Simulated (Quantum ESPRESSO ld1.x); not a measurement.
Question: The aim is the nickel ion Ni2+ in [Ar] 3d8. What will ld1.x (Quantum ESPRESSO 7.5) do with this input?

```
 &input
    zed=28.0,
    iswitch=1,
    rel=1,
    dft='PW',
    config='[Ar] 3d8',
    relpert=.true.,
    prefix='ld1',
    max_out_wfc=37,
    file_charge='ld1.rho',
 /
```

Answer: Refused. The program stops in ld1_readin with "perturbative SO-splitting for AE calculations with rel=0 only": the perturbative correction needs rel = 0.

Output (excerpt):

```
     Program LD1 v.7.5 starts

 %%%%%%%%%%%%%%%%%%%%%%%%%%%%%%%%%%%%%%%%%%%%%%%%%%%%%%%%%%%%%%%%%%%%%%%%%%%%%%
     Error in routine ld1_readin (1):
     perturbative SO-splitting for AE calculations with rel=0 only
 %%%%%%%%%%%%%%%%%%%%%%%%%%%%%%%%%%%%%%%%%%%%%%%%%%%%%%%%%%%%%%%%%%%%%%%%%%%%%%

     stopping ...
```

Run on one thread of a shared host, so times are rough (Intel(R) Xeon(R) Processor @ 2.60GHz): 0.47 s of CPU time, 0.51 s wall.
